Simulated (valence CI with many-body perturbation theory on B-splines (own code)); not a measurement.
Md LIII: magnetic and hyperfine properties of the levels

Calculated by relativistic CI+MBPT: three valence electrons over a frozen Dirac-Fock core [Kr] 4d10, a basis of 7 s, 7 p, 7 d, 7 f, 4 g, 2 h functions for each j, with the one-electron correlation potential Σ1, the two-electron term Σ2, the three-electron term Σ3, Breit, model QED; selected CI, second order for the rest, scaled by the run's own slope (own B-spline code, finite nucleus).

No measured spectrum was set against this ion. As an estimate, large intervals hold to a few tenths of a per cent, small ones and those within an open d or f shell to about a per cent. The list stops below the first excitations out of the core.

A/g_I is the dipole constant over the nuclear g factor μ/I (μ in nuclear magnetons, uniformly magnetised nucleus), B/Q the quadrupole constant per barn. Both hold the static response of the core; the bare values leave it out. Large factors of s and p1/2 electrons are usually good to 5 to 10 %; those of open d and f shells near neutrality can be off by tens of per cent, and small factors of p3/2, d and f electrons come from cancelling terms and can be off by a factor of two or in sign, in half-filled shells by more. B is blank for J = 1/2, where it vanishes, and for nearly pure S terms. Energies count from the lowest level.

Levels are named by their leading jj configuration (3d3/2^4 stands for four electrons in 3d with j = 3/2), which in mixed levels can hold well under half, so a name can repeat and another be missing. Letters in brackets count levels of one name in rising energy.

| Level | E (cm⁻¹) | g | A/g_I (MHz) | A/g_I bare | B/Q (MHz/b) | B/Q bare |
| --- | --- | --- | --- | --- | --- | --- |
| (4f5/2^3) J=9/2 | 0 | 0.813 | 19200 | 18900 | 2100 | 1930 |
| (4f5/2^3) J=3/2 | 68443 | 0.801 | 19400 | 19000 | -1090 | -994 |
| (4f5/2^3) J=5/2 | 112750 | 0.803 | 19300 | 18900 | 1490 | 1380 |
| (4f5/2^2 4f7/2) J=11/2 [a] | 185700 | 0.975 | 14300 | 14600 | 6440 | 5770 |
| (4f5/2^2 4f7/2) J=9/2 [a] | 221250 | 0.990 | 14300 | 14700 | -6190 | -5680 |
| (4f5/2^2 4f7/2) J=13/2 | 245570 | 0.998 | 14100 | 14400 | 21300 | 19300 |
| (4f5/2^2 4f7/2) J=5/2 [a] | 247410 | 0.994 | 13500 | 13700 | -12800 | -11700 |
| (4f5/2^2 4f7/2) J=3/2 [a] | 249970 | 1.260 | 6360 | 7690 | -7290 | -6790 |
| (4f5/2^2 4f7/2) J=7/2 [a] | 250880 | 0.986 | 14400 | 14700 | -14600 | -13400 |
| (4f5/2^2 4f7/2) J=15/2 | 277610 | 1.015 | 13800 | 14300 | 36400 | 32900 |
| (4f5/2^2 4f7/2) J=7/2 [b] | 282120 | 1.061 | 11400 | 11900 | 6580 | 5850 |
| (4f5/2^2 4f7/2) J=1/2 | 302320 | 0.229 | 40800 | 38800 |  |  |
| (4f5/2^2 4f7/2) J=5/2 [b] | 302470 | 1.085 | 11600 | 12200 | 14100 | 13000 |
| (4f5/2^2 4f7/2) J=3/2 [b] | 303400 | 1.040 | 13200 | 13800 | 4820 | 4490 |
| (4f5/2^2 4f7/2) J=11/2 [b] | 305290 | 1.034 | 12800 | 13300 | 14100 | 12600 |
| (4f5/2^2 4f7/2) J=9/2 [b] | 329820 | 1.063 | 11900 | 12400 | 15600 | 14000 |
| (4f5/2 4f7/2^2) J=13/2 [a] | 399870 | 1.047 | 11700 | 12100 | 14600 | 13100 |
| (4f5/2^2 4f7/2) J=7/2 [c] | 429380 | 1.214 | 7710 | 8870 | 26900 | 24400 |
| (4f5/2 4f7/2^2) J=9/2 [a] | 435190 | 1.069 | 11800 | 12400 | -9620 | -8680 |
| (4f5/2 4f7/2^2) J=15/2 | 443780 | 1.073 | 11400 | 12000 | 26300 | 23800 |
| (4f5/2 4f7/2^2) J=11/2 [a] | 446030 | 1.091 | 10400 | 10900 | 2530 | 2090 |
| (4f5/2 4f7/2^2) J=7/2 [a] | 449270 | 1.082 | 11100 | 11700 | -8950 | -8140 |
| (4f5/2 4f7/2^2) J=3/2 [a] | 457330 | 1.283 | 3720 | 4870 | -2560 | -2240 |
| (4f5/2 4f7/2^2) J=5/2 [a] | 477980 | 1.168 | 8350 | 9250 | -15400 | -14000 |
| (4f5/2 4f7/2^2) J=9/2 [b] | 480440 | 1.097 | 9830 | 10400 | 9890 | 8910 |
| (4f5/2 4f7/2^2) J=1/2 | 495670 | 0.417 | 32400 | 30800 |  |  |
| (4f5/2 4f7/2^2) J=11/2 [b] | 496230 | 1.084 | 11400 | 12100 | 4400 | 3950 |
| (4f5/2 4f7/2^2) J=13/2 [b] | 502170 | 1.048 | 12300 | 12800 | 18400 | 16800 |
| (4f5/2 4f7/2^2) J=17/2 | 510280 | 1.051 | 12000 | 12500 | 49000 | 44500 |
| (4f5/2 4f7/2^2) J=3/2 [b] | 515480 | 0.999 | 13800 | 14100 | 12700 | 11400 |
| (4f5/2 4f7/2^2) J=5/2 [b] | 528100 | 0.974 | 15300 | 15600 | -1060 | -841 |
| (4f5/2 4f7/2^2) J=7/2 [b] | 550310 | 1.154 | 6490 | 7030 | 34700 | 31500 |
| (4f5/2 4f7/2^2) J=9/2 [c] | 569660 | 1.071 | 12000 | 12700 | 8180 | 7530 |
| (4f5/2 4f7/2^2) J=7/2 [c] | 592510 | 1.052 | 13100 | 13800 | 9450 | 8610 |
| (4f7/2^3) J=15/2 | 629790 | 1.095 | 9750 | 10300 | 22400 | 20200 |
| (4f7/2^3) J=9/2 | 660930 | 1.114 | 9580 | 10200 | -9170 | -8220 |
| (4f5/2 4f7/2^2) J=5/2 [c] | 664810 | 1.017 | 14700 | 15300 | 28300 | 25600 |
| (4f7/2^3) J=11/2 | 684620 | 1.118 | 9440 | 10100 | 4130 | 3760 |
| (4f7/2^3) J=3/2 | 687800 | 1.102 | 9590 | 10100 | -15200 | -13700 |
| (4f7/2^3) J=5/2 | 776050 | 0.987 | 12400 | 12500 | 28800 | 26100 |

The run behind this took 41 s (wall time) on one thread of Intel Xeon at 2.3 GHz. The host was shared, so the time is rough.
